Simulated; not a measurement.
The gradient vanishes at this geometry of [WO2F]+.

```xyz
4

W      0.0267     0.0000     0.0001
O     -0.9627     0.0000     1.3749
O     -0.9548     0.0000    -1.3805
F      1.8908     0.0000     0.0055
```
Charge +1, spin multiplicity 1.

### Question
A frequency calculation with PBE-D3(BJ)/def2-TZVP with def2 ECPs, restricted as run follows. What does it show?

### Answer
First-order saddle, 228i cm⁻¹. Harmonic wavenumbers (cm⁻¹): 228i, 188, 340, 711, 1002, 1041. The lowest imaginary mode moves mainly O2, O3, F4. Stepping along it and relaxing lowers the energy by 21.3 kcal/mol: the bonds are kept, in a shape that is pyramidal, angles summing to 313° (that point against this one: F–W 1.82 against 1.86 Å; sorted bond angles differing by up to 21°), and the point group is then Cs (minimum). The finite-difference Hessian keeps the D3 coordination weights fixed. Spin–orbit coupling is left out, which matters for heavy atoms.
